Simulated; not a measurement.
Reactions of C4H5BO2S, SMILES `OB(O)c1cccs1`.

Calculated with an electronic-structure code (gas phase, PBE0-D4/def2-TZVP geometries, no zero-point term in ΔE). CCSD(T)/CBS is the MP2 limit (def2-TZVPP, def2-QZVPP) plus CCSD(T) − MP2 in def2-TZVPP, frozen cores. This one scheme is used for every species. Elements past krypton have def2 core potentials. For Te outer-core shells are correlated without core-valence functions, which leaves a few kJ/mol of doubt a bond. One conformer a species, not always the lowest.

**Question.** Order these by ΔE at CCSD(T)/CBS, lowest first. (Estimate.)
A. `OB(O)c1cccs1` + `[SiH3][TeH]` → `OB(O)[Te][SiH3]` + thiophene
B. `OB(O)c1cccs1` + `COB(O)O` → `OB(O)OB(O)O` + `Cc1cccs1`
C. `OB(O)c1cccs1` + HCl → `Clc1cccs1` + `OBO`
D. `OB(O)c1cccs1` + `OB(O)O` → `OB(O)OB(O)O` + thiophene
E. `OB(O)c1cccs1` + `O=C/C=C\O` → `O[B-]1(O)OC=CC=[O+]1` + thiophene

**Answer.** B (-35.1 kcal/mol), D (-19.5 kcal/mol), E (-13.0 kcal/mol), A (-2.4 kcal/mol), C (+24.6 kcal/mol).

Largest T1 diagnostic: 0.018, for `O=C/C=C\O`.

Wall-clock times of runs on species here: PBE0-D4/def2-TZVP vibrational analysis (9 runs), 1.5 s to 3.9 min each. They ran on 2 to 4 threads of various AMD EPYC and Arm Neoverse processors (where recorded), plus one NVIDIA H100 GPU for one of the runs. Some shared hosts and GPUs; development build.
